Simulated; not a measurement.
Start from `CN1BC1` and change one atom or group to get `CCN1BC1`.

PBE0-D4/def2-TZVP geometries, multiplicity 1. Each molecule was computed in one conformer, which needn't be the lowest.

```
                                          property  `CN1BC1`
                 LUMO energy (PBE/def2-TZVPP) / eV     -0.66
size of the dipole moment (ωB97M-V/def2-TZVPP) / D      1.40
                HOMO energy (PBE0/def2-TZVPP) / eV     -7.21
                LUMO energy (PBE0/def2-TZVPP) / eV      0.30
               LUMO energy (B3LYP/def2-TZVPP) / eV      0.05
             HOMO energy (ωB97M-V/def2-TZVPP) / eV     -9.50
```

(1) Give the same properties after the change, and the shifts. (Estimate.)

## Answers

(1) Computed: 
```json
{"property": "LUMO energy (PBE/def2-TZVPP) / eV", "`CCN1BC1`": "-0.63", "shift": "0.03"}
{"property": "size of the dipole moment (ωB97M-V/def2-TZVPP) / D", "`CCN1BC1`": "1.47", "shift": "0.07"}
{"property": "HOMO energy (PBE0/def2-TZVPP) / eV", "`CCN1BC1`": "-7.15", "shift": "0.06"}
{"property": "LUMO energy (PBE0/def2-TZVPP) / eV", "`CCN1BC1`": "0.32", "shift": "0.02"}
{"property": "LUMO energy (B3LYP/def2-TZVPP) / eV", "`CCN1BC1`": "0.07", "shift": "0.02"}
{"property": "HOMO energy (ωB97M-V/def2-TZVPP) / eV", "`CCN1BC1`": "-9.44", "shift": "0.06"}
```

Dipoles are sizes alone; their direction can turn.

B3LYP here is the variant with VWN-RPA as its local correlation; programs differ in this.

Positive LUMOs are unbound, so they and the gaps depend on the basis.

Wall-clock times of runs on species here (10 to 13 atoms): PBE0-D4/def2-TZVPP single point (2 runs), 2.1 to 2.2 s each on 2 to 4 threads; B97M-V/def2-TZVPP single point, 8 s on 2 threads; wB97M-V/def2-TZVPP single point (2 runs), 9 to 11 s each on 2 to 4 threads; PBE0-D4/def2-TZVP relaxation (2 runs), 12 to 19 s each on 2 to 4 threads; PBE0-D4/def2-TZVP vibrational analysis, 1.7 min on 2 threads. The processor was Arm Neoverse V2. The hosts were shared with other jobs. The program was a development build.
